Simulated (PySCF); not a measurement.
C6H11OP.
Atom-mapped SMILES: `[CH3:1][C:2]1=[CH:3][P@@:4]([CH3:5])(=[O:6])[CH2:7][CH2:8]1`

Definitions: NICS(0) = −σiso at the ring centroid; NICS(1) = −σiso and NICS(1)zz = −σzz at ±1 Å along the ring normal z. Level: GIAO PBE0/pcSseg-1 (PySCF, non-relativistic, gas phase) on the GFN2-xTB geometry, one conformer.

Ring bond lengths (Å), with Mayer bond orders in brackets: C2–C3 1.330 (1.81), C3–P4 1.809 (0.87), P4–C7 1.845 (0.90), C7–C8 1.527 (1.01), C8–C2 1.509 (1.01).

What do the NICS probes read (ppm)?

```
          ring                                                     type  NICS(0)  NICS(1), two faces  NICS(1)zz, two faces  rms pucker (Å)  centre to ring atoms, mean (Å)
C2–C3–P4–C7–C8  5-membered ring with P; formal bonds 1 double, 4 single     -3.2         -4.1 / -3.5           -3.2 / -2.3            0.11                            1.35
```

What do they say, and how far can they be read as aromaticity?

- C2–C3–P4–C7–C8: mean NICS(1)zz -2.8 ppm, near zero. P4, C7, C8 have four or more neighbours; no verdict on aromaticity is drawn.

What field does 7.05 T along the ring normal induce along that normal at the second NICS(1) probe listed for ring C2–C3–P4–C7–C8, 1 Å off the ring?

NICSzz × B0 = -2.3 ppm × 7.05 T = -16 μT, against the applied field.

List the ring angles and the Hirshfeld charges of the ring atoms.

- C2–C3–P4–C7–C8: C2 116.4° (+0.030 e), C3 111.8° (-0.119 e), P4 92.1° (+0.425 e), C7 105.5° (-0.115 e), C8 108.6° (-0.068 e); sum 534.4° against 540° for a flat convex ring.

The PBE0/pcSseg-1 NMR shielding run behind this (19 atoms in its input) took 94 s on one thread (processor not recorded).
